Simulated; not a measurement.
Results of the Gaussian-basis code of the program.

A structure relaxed at PBE0-D4/def2-TZVP, charge 0, multiplicity 2:

```xyz
10

C     0.277   -0.506   -1.579
C    -0.264    0.595   -1.059
Si   -0.251    0.940    0.763
N     0.372   -0.387    1.656
F    -1.759    1.124    1.292
H     0.673   -1.295   -0.945
H     0.337   -0.670   -2.651
H    -0.647    1.362   -1.729
H    -0.104   -0.650    2.505
H     1.367   -0.513    1.747
```

Question: Give its formula and SMILES.

Answer: C2H5FNSi, `C=C[Si](N)F`.

Question: Summarise the bond lengths by kind.

Answer: 1 × C–C 1.333 Å; 3 × C–H 1.086 to 1.088 Å; 1 × C–Si 1.854 Å; 1 × N–Si 1.716 Å; 1 × F–Si 1.609 Å; 2 × H–N 1.007 to 1.009 Å.

Wall-clock time of a run on this molecule (10 atoms): PBE0-D4/def2-TZVP relaxation, 31 s. It ran on one NVIDIA H100 GPU, with 2 threads of AMD EPYC 7R13. The host and GPU were shared, so the time is rough. The program was a development build.
